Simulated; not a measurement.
`[AlH2][SiH2][GeH3]` + `C[O][Sn]([NH2])([F])[F]` → `C[O][Sn]([F])([F])[GeH3]` + `N[SiH2][AlH2]`  (redistribution)

Gas-phase electronic energies from the program, PBE0-D4/def2-TZVP geometries. CCSD(T)/CBS adds triple-zeta CCSD(T) − MP2 to the extrapolated MP2 energy (def2 sets, frozen cores). def2 core potentials past Kr. For Ge, Sn outer-core shells are correlated without core-valence functions, which leaves a few kJ/mol of doubt a bond. Scalar relativity is left out up to krypton. Each species was taken in one conformer, which may not be the lowest.

`[AlH2][SiH2][GeH3]`:

Cartesian coordinates in Å:
```
Al -1.756 -0.812 1.130
Si 0.121 -0.909 -0.435
Ge 1.198 1.220 -0.524
H -1.528 -1.123 2.670
H -3.196 -0.371 0.626
H -0.307 -1.239 -1.826
H 1.156 -1.904 -0.031
H 2.386 1.217 -1.502
H 0.204 2.306 -0.976
H 1.721 1.615 0.869
```

`C[O][Sn]([NH2])([F])[F]`:

Cartesian coordinates in Å:
```
C 0.166 -2.018 -0.633
O -0.144 -1.065 0.370
Sn -0.150 0.820 -0.021
N -0.339 1.924 1.617
F -1.583 1.262 -1.192
F 1.406 1.141 -1.084
H -0.621 -2.076 -1.392
H 0.242 -2.990 -0.141
H 1.118 -1.804 -1.128
H 0.489 1.923 2.199
H -0.583 2.884 1.404
```

`C[O][Sn]([F])([F])[GeH3]`:

```xyz
12

C     0.103    1.785    1.772
O     0.349    0.507    1.214
Sn   -0.277    0.053   -0.562
F     0.383    1.438   -1.710
F    -2.154    0.438   -0.559
Ge    0.291   -2.337   -1.385
H     0.563    2.584    1.181
H     0.544    1.798    2.771
H    -0.969    1.991    1.865
H    -0.293   -2.475   -2.791
H    -0.353   -3.319   -0.406
H     1.815   -2.463   -1.390
```

`N[SiH2][AlH2]`:

Z-matrix (Å, degrees):
```
Si
Al 1 2.457
N 1 1.731 2 109.3
H 1 1.503 2 109.4 3 -126.4
H 1 1.493 2 111.4 3 118.8
H 2 1.590 1 121.3 3 -164.1
H 2 1.593 1 120.4 3 16.9
H 3 1.008 1 120.2 2 178.6
H 3 1.007 1 119.2 2 -39.1
```

```json
{"species": "`[AlH2][SiH2][GeH3]`", "CCSD(T)/CBS(def2) energy (Eh)": "-2611.38547"}
{"species": "`C[O][Sn]([NH2])([F])[F]`", "CCSD(T)/CBS(def2) energy (Eh)": "-584.63463"}
{"species": "`C[O][Sn]([F])([F])[GeH3]`", "CCSD(T)/CBS(def2) energy (Eh)": "-2606.64402"}
{"species": "`N[SiH2][AlH2]`", "CCSD(T)/CBS(def2) energy (Eh)": "-589.40062"}
```

Task: Work out ΔE.

Result: ΔE = (-2606.64402) + (-589.40062) − (-2611.38547) − (-584.63463) = -0.02454 Eh = -15.4 kcal/mol.

Largest T1 diagnostic among the species: 0.014.

In def2-TZVPP, CCSD(T) changes the Hartree–Fock value by +4.0 kcal/mol (the triples alone add +0.9 kcal/mol) and MP2 changes it by +2.7 kcal/mol. At CCSD(T), def2-SVP lies +1.3 kcal/mol from the extrapolated value and def2-TZVPP +1.3 kcal/mol.

Wall times of runs on species here (9 to 12 atoms): CCSD(T)/def2-SVP single point (4 runs), 1.9 to 32 s each on 2 to 3 threads, plus one NVIDIA H100 GPU for one of the runs; PBE0-D4/def2-TZVPP single point (4 runs), 2.2 to 5.5 s each on 2 to 3 threads, plus one NVIDIA H100 GPU for one of the runs; CCSD(T)/def2-TZVPP single point (4 runs), 13 s to 1.8 min each on 2 to 3 threads, plus one NVIDIA H100 GPU for 2 of the runs; PBE0-D4/def2-TZVP relaxation (4 runs), 30 to 48 s each on 2 to 3 threads, plus one NVIDIA H100 GPU for 2 of the runs; PBE0-D4/def2-TZVP vibrational analysis (4 runs), 69 s to 2.7 min each on 2 to 3 threads, plus one NVIDIA H100 GPU for 2 of the runs. They ran on AMD EPYC 7B13 or Arm Neoverse V2 (where recorded). Some hosts and some GPUs were shared, and the program was a development build.
